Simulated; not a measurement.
Program: an electronic-structure code.

Input file:

```yaml
accuracy: low
crystal:
  lattice:
    - [8.434327, 0.0, 0.0]
    - [0.0, 8.434327, 0.0]
    - [0.0, 0.0, 8.434327]
  atoms:
    - { symbol: Cl, position: [1.10324936, 0.14736928, 0.30315553] }
    - { symbol: Cl, position: [1.07078526, 0.13298142, 0.06917666] }
    - { symbol: Cl, position: [0.73693801, 0.2326927, 0.45395436] }
    - { symbol: Cl, position: [0.49852325, 0.29969902, 0.40700211] }
    - { symbol: Cl, position: [0.09985037, 0.41512997, 0.62801184] }
    - { symbol: Cl, position: [0.06724404, 0.18664917, 0.69449937] }
    - { symbol: Cl, position: [0.52385779, 0.73128233, 0.65912825] }
    - { symbol: Cl, position: [0.52028257, 0.71461243, 0.41100959] }
    - { symbol: Cl, position: [1.00612258, 0.64242593, 0.13949578] }
    - { symbol: Cl, position: [0.8086799, 0.56776406, 0.02701234] }
    - { symbol: Cl, position: [0.55415365, 0.24801601, 1.01999206] }
    - { symbol: Cl, position: [0.54016147, 0.35685425, 0.80682702] }
    - { symbol: Cl, position: [0.30604485, 0.91219693, 1.00121758] }
    - { symbol: Cl, position: [0.51485515, 0.78718995, 0.9926873] }
    - { symbol: Cl, position: [0.10008415, 0.7664408, 0.61486331] }
    - { symbol: Cl, position: [-0.14945676, 0.76800472, 0.62217126] }
basis:
  ecutwfc: 420.0
kpoints:
  mp_grid: { grid: [1, 1, 1] }
hamiltonian:
  xc: pbe
scf:
  occupations: { method: fermi_dirac, width: 0.05 }
  lower_state_search: "off"
  max_iter: 76
md:
  timestep: 2
  n_steps: 25
  ensemble: nvt_nose_hoover
  temperature: 400.0
  initial_velocities: zero
  seed: 532124
  nose_hoover: { tau: 100.0, chain_length: 1 }
  dt: 0.5
```

Run as:

```bash
$ dft run input.yaml --threads 1 --pin off --max-ram 3072MiB --backend cpu --events-out ev --progress --plain --runs-dir out
```

Problem. Does this input run?

Solution. The program refused the input.

```
Error: YAML parse error: error: line 42 column 3: unknown field `dt`, expected one of timestep, n_steps, ensemble, temperature, temperature_schedule, friction, pressure, stress_2d, fix_cell, beads, quantum_up_to, nose_hoover, initial_velocities, initial_site_velocities, seed, constraints, density_extrapolation, masses
  --> <input>:42:3
   |
40 |   seed: 532124
41 |   nose_hoover: { tau: 100.0, chain_length: 1 }
42 |   dt: 0.5
   |   ^ unknown field `dt`, expected one of timestep, n_steps, ensemble, temperature, temperature_schedule, friction, pressure, stress_2d, fix_cell, beads, quantum_up_to, nose_hoover, initial_velocities, initial_site_velocities, seed, constraints, density_extrapolation, masses
43 | checkpoint: { write: ck, compress: false, write_wavefunctions: fals…
```

The PBE dynamics run behind this (16 atoms in its input) lasted 0.02 s of wall time on one thread of Arm Neoverse V2. The host was shared with other jobs. The program was a development build.
